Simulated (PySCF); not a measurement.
C4H10O. Atoms are numbered in the order given.

```xyz
15

C     -0.6784     0.5144     1.2565
C      0.0063    -0.0205     0.0000
C     -0.6784     0.5144    -1.2565
C      1.4850     0.3382     0.0000
O     -0.0350    -1.4390     0.0000
H     -0.6251     1.6124     1.3133
H     -0.2027     0.0930     2.1544
H     -1.7443     0.2316     1.2693
H     -0.2027     0.0930    -2.1544
H     -0.6251     1.6124    -1.3133
H     -1.7443     0.2316    -1.2693
H      1.6292     1.4284     0.0000
H      1.9749    -0.0835     0.8899
H      1.9749    -0.0835    -0.8899
H     -0.9614    -1.7031     0.0000
```

Geometry: PBE0-D3(BJ)/def2-SVP. One conformer was computed; it need not be the lowest.

Level of theory: PySCF with r2SCAN/def2-TZVP.

ESP charges are fitted to the potential on shells at 1.4 to 2.0 van der Waals radii. Atomic charges (e):

| atom | meta-Löwdin | ESP fit | IAO |
|---|---|---|---|
| C1 | -0.36 | … | -0.44 |
| C2 | 0.28 | … | 0.26 |
| C3 | -0.36 | … | -0.44 |
| C4 | -0.35 | … | -0.43 |
| O5 | -0.55 | … | -0.57 |
| H6 | 0.11 | 0.19 | 0.14 |
| H7 | 0.12 | 0.18 | 0.15 |
| H8 | 0.10 | 0.16 | 0.13 |
| H9 | 0.12 | 0.18 | 0.15 |
| H10 | 0.11 | 0.19 | 0.14 |
| H11 | 0.10 | 0.16 | 0.13 |
| H12 | 0.11 | 0.14 | 0.14 |
| H13 | 0.12 | 0.17 | 0.15 |
| H14 | 0.12 | 0.17 | 0.15 |
| H15 | 0.33 | 0.39 | 0.35 |

**Question.** What belongs in the gaps? (An estimate is asked for; the answer gives what the named calculation found.)

**Answer.** 
- C1, ESP fit: -0.76
- C2, ESP fit: 0.92
- C3, ESP fit: -0.76
- C4, ESP fit: -0.63
- O5, ESP fit: -0.69

Computed Mayer and Wiberg (Löwdin basis) orders of the bonds:
```json
[
 {"bond": "C1–C2", "Mayer": "0.97", "Wiberg": "1.20"},
 {"bond": "C2–C3", "Mayer": "0.97", "Wiberg": "1.20"},
 {"bond": "C2–C4", "Mayer": "0.94", "Wiberg": "1.19"},
 {"bond": "C2–O5", "Mayer": "0.97", "Wiberg": "1.49"},
 {"bond": "C1–H6", "Mayer": "0.97", "Wiberg": "0.90"},
 {"bond": "C1–H7", "Mayer": "0.98", "Wiberg": "0.90"},
 {"bond": "C1–H8", "Mayer": "0.96", "Wiberg": "0.90"},
 {"bond": "C3–H9", "Mayer": "0.98", "Wiberg": "0.90"},
 {"bond": "C3–H10", "Mayer": "0.97", "Wiberg": "0.90"},
 {"bond": "C3–H11", "Mayer": "0.96", "Wiberg": "0.90"},
 {"bond": "C4–H12", "Mayer": "0.97", "Wiberg": "0.90"},
 {"bond": "C4–H13", "Mayer": "0.97", "Wiberg": "0.89"},
 {"bond": "C4–H14", "Mayer": "0.97", "Wiberg": "0.89"},
 {"bond": "O5–H15", "Mayer": "0.90", "Wiberg": "1.02"}
]
```
